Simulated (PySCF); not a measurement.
NMR problem set

No relativistic terms, single conformer, isolated molecule, averaged over atoms made equivalent by symmetry, fast rotation or ring inversion. σ from GIAO-PBE0/pcSseg-1; coordinates at the GFN2-xTB level; PySCF 2.14.0 with density-fitted response routines.

Referencing at the same level of theory: ¹H (31.72 ppm) and ¹³C (186.93 ppm) vs TMS. Splittings of carbon signals by F and P are missing where no couplings were computed. Where no couplings were computed, multiplicities follow the n + 1 count of equivalent neighbours, and m marks all less simple cases (inequivalent or close neighbours, rings, F or P nearby). Shifts are as computed. Against solution values, carbons near 30 ppm lie about +3 ppm off and those near 130 ppm about +5 ppm. Of 1309 compounds with measured shifts, 239 miss one by over three times the rms of a fit or turn the order of signals round; such compounds aren't used in these exercises.

Question: C7H8F2. ¹H NMR (400 MHz, computed): δ 6.55 (m, 1H), 5.47 (m, 1H), 5.42 (m, 1H), 3.04 (d, 2H), 2.77 (m, 2H), 1.52 (t, 1H). ¹³C{¹H} NMR (computed): δ 149.0, 124.9, 123.8, 87.8, 76.9, 50.6, 27.1. Give a structure.

Answer: `C#CCC(=C)CC(F)F`. The formula gives 3 degrees of unsaturation (no ring in the answer). 7 carbon signals for 7 carbons: no two carbons are equivalent. Carbon types of the structure: 2 × C, 2 × CH, 3 × CH2, which accounts for all hydrogens. δC 149.0: fully substituted alkene carbon; an sp2 carbon of a C=C bond. δC 124.9: terminal =CH2 carbon; as expected for a trigonal carbon in a double bond. δC 123.8: sp3 CH bonded to 2 F; 2 electronegative neighbours deshield it. δC 87.8: alkyne carbon; sp carbons lie upfield of alkene carbons because the cylindrical π system leaves one tensor component strongly shielded.

This is the structure that produced the data.

Question: C7H8F2. ¹H NMR (300 MHz, computed): δ 6.31 (m, 1H), 5.44 (m, 1H), 4.84 (m, 1H), 2.98 (m, 1H), 2.62 (m, 1H), 2.20 (s, 3H). ¹³C{¹H} NMR (computed): δ 166.8 (C), 143.9 (C), 128.2 (CH), 105.2 (CH), 89.0 (CH), 33.7 (CH2), 24.7 (CH3). Give a structure.

Answer: `CC1=CC(F)=CC[C@@H]1F`. Rings plus π bonds: 3 (1 ring in the answer). 7 carbon signals for 7 carbons: no two carbons are equivalent. Carbon types of the structure: 2 × C, 3 × CH, 1 × CH2, 1 × CH3, which accounts for all hydrogens. δC 166.8, 143.9: fully substituted alkene carbon. δC 128.2, 105.2: alkene CH; the olefinic region. δC 89.0: allylic sp3 CH bonded to F; pulled downfield by the heteroatom. δC 24.7: allylic methyl carbon; a saturated carbon with 1 carbon neighbour and no heteroatom attached.

This is the structure that produced the data.

Timing: of two timed runs behind this (PBE0/pcSseg-1 NMR shielding; inputs of 17 atoms), the shorter took 34 s of wall time and the longer 60 s, on one thread of Arm Neoverse N1 or Arm Neoverse V2. The hosts were shared, so the times are rough.
